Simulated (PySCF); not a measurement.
Constitutional and geometric isomers with formula CH4OSi2. All species are isolated molecules in the gas phase. One relaxed conformer stands for each flexible species; it need not be the lowest. Strings in code marks are SMILES.

These are PySCF with PBE-D3(BJ)/def2-TZVP // B3LYP-D3(BJ)/def2-TZVP values and carry that method's errors. Delta-SCF ions had no search for a lower state. Excitations are Tamm–Dancoff values on a coarser integration grid. The basis has no diffuse functions, so Rydberg states are missing or too high.

| species | vertical ionisation energy (Delta-SCF) (eV) | S1 excitation (TDA) (eV) | T1 excitation (TDA) (eV) | S1 oscillator strength |
|---|---|---|---|---|
| `C(=O)[SiH]=[SiH2]` (O–C–Si–Si torsion 21°) | – | 2.37 | … | … |
| `[SiH2]=[Si]1CO1` | 8.42 | 3.80 | 1.77 | … |
| `O=[SiH]C=[SiH2]` (O–Si–C–Si torsion 0°) | – | 2.73 | … | 0.000 |
| `[SiH](=C)[SiH]=O` (C–Si–Si–O torsion 180°) | 9.18 | 2.85 | 2.03 | … |
| `C1=[SiH][SiH2]O1` | 8.22 | 3.97 | 1.75 | 0.040 |
| `[SiH3]C1=[SiH]O1` | 8.55 | 2.62 | 1.95 | 0.016 |

**Question.** Some entries are withheld; supply them.

**Answer.** 
- `C(=O)[SiH]=[SiH2]` (O–C–Si–Si torsion 21°), T1 excitation (TDA) (eV): 1.41
- `C(=O)[SiH]=[SiH2]` (O–C–Si–Si torsion 21°), S1 oscillator strength: 0.004
- `[SiH2]=[Si]1CO1`, S1 oscillator strength: 0.010
- `O=[SiH]C=[SiH2]` (O–Si–C–Si torsion 0°), T1 excitation (TDA) (eV): 2.48
- `[SiH](=C)[SiH]=O` (C–Si–Si–O torsion 180°), S1 oscillator strength: 0.000
